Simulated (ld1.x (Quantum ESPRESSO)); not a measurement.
# gold: PAW pseudisation with LDA (PZ), fully relativistic reference atom.

The input file (ld1.x (Quantum ESPRESSO) 7.5):

```
&input
   title='Au', zed=79., rel=2, dft='PZ', iswitch=3,
   config='[Xe] 4f14 5d10 6s1 6p0', rel_dist='average',
   nld=7, rlderiv=2.30, eminld=-10.0, emaxld=5.0, deld=0.04
 /
 &inputp
   pseudotype=3, lpaw=.true., tm=.true., lloc=-1, rcloc=0.80,
   nlcc=.true.,
   which_augfun='PSQ', rmatch_augfun_nc=.true.,
   file_pseudopw='Au.UPF', file_wfcaegen='ae.wfc', file_wfcncgen='nc.wfc', file_beta='beta', file_chi='chi', file_wfcusgen='us.wfc'
 /
8
5S  1  0   2.00   0.00  1.20  1.55  0.0
6S  2  0   1.00   0.00  1.20  1.55  0.0
5P  2  1   6.00   0.00  1.90  2.00  0.0
6P  3  1   0.00   0.00  1.90  2.00  0.0
5D  3  2  10.00   0.00  1.80  2.10  0.0
5D  3  2   0.00   0.45  1.80  2.10  0.0
4F  4  3  14.00   0.00  0.70  0.90  0.0
4F  4  3   0.00  -3.75  0.70  0.90  0.0
 &test
   configts(1)='4f14 5s2 5p6 5d10 6s1 6p0'
 /
```

Command:

```bash
ld1.x < Au.in > Au.out
```

Output (shortened: banner, matrices, multipoles, cross overlaps and the repeated all-electron block are left out):

```
[... start of the log left out ...]

     Wfc 6P LC norm =  0.99998284 SC norm =  0.00001390 missing  0.00000325
     Speed at rcutus      0.349 a.u.,  v/c =  0.002550,  (v/c)^2 =  0.00000650

     Wfc 5D LC norm =  0.99978055 SC norm =  0.00021941 missing  0.00000004
     Speed at rcutus      0.554 a.u.,  v/c =  0.004044,  (v/c)^2 =  0.00001635

     Wfc 5D LC norm =  0.99980057 SC norm =  0.00019537 missing  0.00000406
     Speed at rcutus      0.608 a.u.,  v/c =  0.004438,  (v/c)^2 =  0.00001969

     Wfc 4F LC norm =  0.99865845 SC norm =  0.00134155 missing  0.00000000
     Speed at rcutus      1.607 a.u.,  v/c =  0.011727,  (v/c)^2 =  0.00013753

     Wfc 4F LC norm =  0.99868625 SC norm =  0.00131375 missing  0.00000000
     Speed at rcutus      1.673 a.u.,  v/c =  0.012212,  (v/c)^2 =  0.00014912
      Wfc-us  5S rcutus= 1.538  Estimated cut-off energy=    23.74 Ry
      Wfc-us  6S rcutus= 1.538  Estimated cut-off energy=    47.76 Ry
      Wfc-us  5P rcutus= 2.025  Estimated cut-off energy=    21.93 Ry
      Wfc-us  5P rcutus= 2.025  Estimated cut-off energy=    21.50 Ry
      Wfc-us  6P rcutus= 2.025  Estimated cut-off energy=    16.66 Ry
      Wfc-us  6P rcutus= 2.025  Estimated cut-off energy=    40.06 Ry
      Wfc-us  5D rcutus= 2.076  Estimated cut-off energy=    27.26 Ry
      Wfc-us  5D rcutus= 2.076  Estimated cut-off energy=    27.11 Ry
      Wfc-us  5D rcutus= 2.076  Estimated cut-off energy=    39.76 Ry
      Wfc-us  5D rcutus= 2.076  Estimated cut-off energy=    36.21 Ry
      Wfc-us  4F rcutus= 0.910  Estimated cut-off energy=   196.55 Ry
      Wfc-us  4F rcutus= 0.910  Estimated cut-off energy=   196.30 Ry
      Wfc-us  4F rcutus= 0.910  Estimated cut-off energy=   284.67 Ry
      l=   3 integral=    0.000002602 r(ikk)     1.031023654

 %%%%%%%%%%%%%%%%%%%%%%%%%%%%%%%%%%%%%%%%%%%%%%%%%%%%%%%%%%%%%%%%%%%%%%%%%%%%%%
     Error in routine compute_chi (1):
     chi too large beyond r_c
 %%%%%%%%%%%%%%%%%%%%%%%%%%%%%%%%%%%%%%%%%%%%%%%%%%%%%%%%%%%%%%%%%%%%%%%%%%%%%%

     stopping ...
```

The run stopped because the function χ = (ε − T − V_loc)φ does not vanish beyond the cutoff radius.

The run took about 0.28 s on one core of a shared server CPU.
